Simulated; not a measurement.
Computed with an electronic-structure code on PBE0-D4/def2-TZVP structures; ΔE is electronic, products minus reactants. CBS: MP2 limit from def2 TZ/QZ plus the TZ coupled-cluster correction, frozen cores. This one scheme is used for every species. Functionals use def2-TZVPP. B3LYP here is the variant with VWN-RPA as its local correlation; programs differ in this. Elements past krypton have def2 core potentials. For Br, Hf outer-core shells are correlated without core-valence functions, which leaves a few kJ/mol of doubt a bond. Scalar relativity is left out up to krypton. One conformer a species, not always the lowest.

`[NH2][Hf]([F])([F])[Cl]` + `OCBBr` → `[NH2][Hf]([F])([Cl])[Br]` + `OCBF`  (redistribution)

`[NH2][Hf]([F])([F])[Cl]`:

Cartesian coordinates in Å:
```
N 0.611 0.574 0.937
Hf -0.448 -0.278 -0.541
F -0.825 1.079 -1.816
F -2.003 -1.034 0.247
Cl 0.817 -1.984 -1.566
H 0.618 0.276 1.903
H 1.230 1.367 0.835
```

`OCBBr`:

Z-matrix (Å, degrees):
```
C
B 1 1.547
O 1 1.403 2 119.9
H 1 1.105 2 106.0 3 -125.1
H 1 1.105 2 106.1 3 125.2
Br 2 1.910 1 120.3 3 0.1
H 2 1.190 1 122.4 3 -179.9
H 3 0.963 1 108.4 2 -0.2
```

`[NH2][Hf]([F])([Cl])[Br]`:

Cartesian coordinates in Å:
```
N -0.960 -0.285 0.787
Hf 0.534 0.270 -0.419
F 1.018 2.007 0.148
Cl -0.235 0.234 -2.636
Br 2.441 -1.338 -0.165
H -1.505 -1.132 0.702
H -1.292 0.244 1.582
```

`OCBF`:

Cartesian coordinates in Å:
```
O -0.231 -1.305 0.846
C -0.290 0.077 0.572
B 0.301 0.555 -0.784
F 0.829 -0.349 -1.603
H 0.202 -1.744 0.110
H 0.216 0.642 1.373
H -1.336 0.425 0.622
H 0.310 1.699 -1.137
```

```json
{"level": "ωB97M-V", "ΔE (eV)": "-0.38"}
{"level": "B3LYP", "ΔE (eV)": "-0.39"}
{"level": "CCSD(T)/def2-TZVPP", "ΔE (eV)": "-0.41"}
{"level": "HF/def2-QZVPP", "ΔE (eV)": "-0.61"}
```

(1) What does CCSD(T)/CBS give? (Best estimate.)

Largest T1 diagnostic among the species: 0.015.

## Answers

(1) The program gave: -0.39 eV. The listed levels differ from it by 0.01, 0.00, -0.02, -0.22 eV.

From PBE to PBE0 (25 % exact exchange), in def2-TZVPP and without D4, ΔE moves by −0.09 eV. In def2-TZVPP, CCSD(T) changes the Hartree–Fock value by +0.20 eV (the triples alone add +0.02 eV) and MP2 changes it by +0.20 eV.

CCSD(T)/CBS has its own doubt, a few kJ/mol and more with outer-core shells, so smaller differences from it don't rank the levels.

Wall times of runs on species here (7 to 8 atoms): PBE0-D4/def2-TZVPP single point (4 runs), 1.5 to 4.3 s each on 2 to 4 threads; CCSD(T)/def2-QZVPP single point, 6.5 s on one NVIDIA H100 GPU, with 2 threads; wB97M-V/def2-TZVPP single point (4 runs), 5.5 to 18 s each on 2 to 4 threads; MP2/def2-QZVPP single point (3 runs), 9.5 to 27 s each on 2 to 4 threads; CCSD(T)/def2-TZVPP single point (4 runs), 1.6 s to 5.8 min each on 2 to 4 threads, plus one NVIDIA H100 GPU for one of the runs; PBE0-D4/def2-TZVP vibrational analysis (3 runs), 72 s to 2.4 min each on 2 to 4 threads. They ran on various AMD EPYC and Arm Neoverse processors. The hosts and some GPUs were shared with other jobs. The program was a development build.
